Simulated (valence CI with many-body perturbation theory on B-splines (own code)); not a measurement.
Values are calculated unless marked as measured or tabulated.
Run record, Rg VIII

Level of theory: configuration interaction combined with many-body perturbation theory (CI+MBPT): four valence electrons over a frozen Dirac-Fock core [Rn] 5f14, a basis of 6 s, 6 p, 5 d, 5 f, 1 g functions for each j, with the one-electron correlation potential Σ1 (screened to all orders), the two-electron term Σ2, the three-electron term Σ3, Breit, model QED; selected single and double excitations, second order for the rest, scaled by the run's own slope (own B-spline code, finite nucleus).

Command, and the settings that its task file holds:

```sh
python run_cv.py task.json out
```

```
atom Rg  Z=111  mass_number=282  rms_radius_fm=6.0522
core [Rn] 5f14
valence 6d4
avg = 1
basis = S
breit = 1
cap = 10000
capref = 1200
cscale = 1
de = 0.0
dress = 0
eps = 2e-08
extrap = 1
h = 0.27
hh = 1
l2 = 3
lcore = 6
maxit = 60
n2 = 5
natural = 1
nlev = 21
nno = [3, 3, 3, 3, 1]
nroot = 26
nsp = [3, 3, 2, 2, 0]
pt2 = 1
qed = 1
rpa = 1
s1 = -1
s2 = 1
s3 = 1
screen = 1
tol = 2e-05
whole = 1
```

It took 88 s on 1 thread of Arm Neoverse V1 (shared host).

Log. The first blocks belong to the next ion, which gives the ionisation energy. Fields: 2J, parity (1 odd), roots, reference size, generating configurations, candidates as configurations/state functions, variational space P, stored matrix elements, Davidson steps; e2 is the range of second-order energies in hartree. The first line gives the box (bohr), its intervals, the orbitals and the steps of their self-consistent field. Window is the range of levels sought, series limit the energy at which the first omitted orbital would enter, core excitation an estimate of the first excitation out of the core, left out the lowest levels not solved, and shifts from estimates the range by which levels moved from their first estimate, all in cm⁻¹.

```
rmax 13.1 intervals 62 orbitals 40 references ['6d4', '6d3 7s', '6d2 7s2', '6d3 7p', '6d2 7s 7p'] scf 6 t 1.7
2J=3 par=0 roots 2 ref 36 generators 7 cand 1111/2414 P 433/998 nnz 0 it 0
2J=3 par=0 roots 2 ref 36 generators 17 cand 2400/5477 P 924/2160 nnz 0 it 5
   second order: generators 35 cand 3543/7791 e2 -0.00001 -0.00001
reference levels 487, estimated 39, window 84716 1/cm; series limit 495764, core excitation 359666
2J=0 par=0 roots 3 ref 9 generators 8 cand 1506/2681 P 1373/2437 nnz 0 it 4
2J=0 par=0 roots 3 ref 9 generators 28 cand 7736/17887 P 2320/4766 nnz 1.9e+06 it 5
   second order: generators 69 cand 14829/33099 e2 -0.00006 -0.00002
2J=2 par=0 roots 4 ref 12 generators 7 cand 1384/5768 P 804/3504 nnz 2.5e+06 it 4
2J=2 par=0 roots 4 ref 12 generators 34 cand 11184/63577 P 2011/9331 nnz 1e+07 it 6
   second order: generators 90 cand 18243/103858 e2 -0.00007 -0.00004
2J=4 par=0 roots 6 ref 21 generators 10 cand 1899/9482 P 584/3519 nnz 2.6e+06 it 5
2J=4 par=0 roots 6 ref 21 generators 40 cand 10183/84552 P 1617/9995 nnz 1.5e+07 it 8
   second order: generators 87 cand 16201/135261 e2 -0.00019 -0.00007
2J=8 par=0 roots 6 ref 15 generators 11 cand 3493/30002 P 519/3504 nnz 2.9e+06 it 5
2J=8 par=0 roots 6 ref 15 generators 41 cand 11344/107182 P 1542/9997 nnz 1.5e+07 it 7
   second order: generators 96 cand 17566/165162 e2 -0.00024 -0.00007
2J=6 par=0 roots 5 ref 15 generators 6 cand 1626/9825 P 477/3521 nnz 3e+06 it 5
2J=6 par=0 roots 5 ref 15 generators 33 cand 9906/97323 P 1350/9997 nnz 1.6e+07 it 8
   second order: generators 83 cand 16447/158157 e2 -0.00017 -0.00009
2J=10 par=0 roots 3 ref 6 generators 5 cand 1245/5865 P 646/3486 nnz 2.7e+06 it 4
2J=10 par=0 roots 3 ref 6 generators 29 cand 9232/73086 P 1732/9984 nnz 1.4e+07 it 5
   second order: generators 76 cand 15825/129225 e2 -0.00009 -0.00007
2J=12 par=0 roots 2 ref 3 generators 4 cand 1629/12032 P 785/3497 nnz 2.9e+06 it 4
2J=12 par=0 roots 2 ref 3 generators 20 cand 6435/43972 P 1187/6252 nnz 6.2e+06 it 5
   second order: generators 57 cand 13947/99048 e2 -0.00008 -0.00008
left out: unestimated 122704, estimated 95364, shifts from estimates -8 to 19
operators 12.3
```

The Davidson iterations converged. The settings are bad on purpose, so the numbers may not be properties of the ion.

No measured spectrum was set against this ion. As an estimate, terms of the open shell hold to 2 to 4 % of their energy, and close levels can change places; different configurations can be misplaced against each other by 1,000 to 8,000 cm⁻¹. Only levels of the ground parity were solved; by the run's estimate the other parity begins above the list, which can be wrong where configurations are misplaced. The start configuration was taken from a lighter ion of the sequence.

* Valence energy: -17.84374 hartree
* Ionisation energy: 97.819 eV
* Reference configurations for the orbitals: 6d4, 6d3 7s, 6d2 7s2, 6d3 7p, 6d2 7s 7p
* Radial orbitals: 40
* Box radius: 13.13 bohr
* Largest variational space: 9997
* Lowest levels: (6d3/2^4) J=0 0.0, (6d3/2^3 6d5/2) J=1 18977, (6d3/2^3 6d5/2) J=2 28818, (6d3/2^3 6d5/2) J=4 31374, (6d3/2^3 6d5/2) J=3 33137, (6d3/2^2 6d5/2^2) J=0 47171, (6d3/2^2 6d5/2^2) J=2 [a] 49730, (6d3/2^2 6d5/2^2) J=4 [a] 50020, (6d3/2^2 6d5/2^2) J=3 [a] 51693, (6d3/2^2 6d5/2^2) J=1 56012, (6d3/2^2 6d5/2^2) J=5 56328, (6d3/2^2 6d5/2^2) J=6 59795, (6d3/2^2 6d5/2^2) J=2 [b] 61762, (6d3/2^2 6d5/2^2) J=3 [b] 62751 cm⁻¹

Levels are named by their leading jj configuration (3d3/2^4 stands for four electrons in 3d with j = 3/2), which in mixed levels can hold well under half, so a name can repeat and another be missing. Letters in brackets count levels of one name in rising energy.
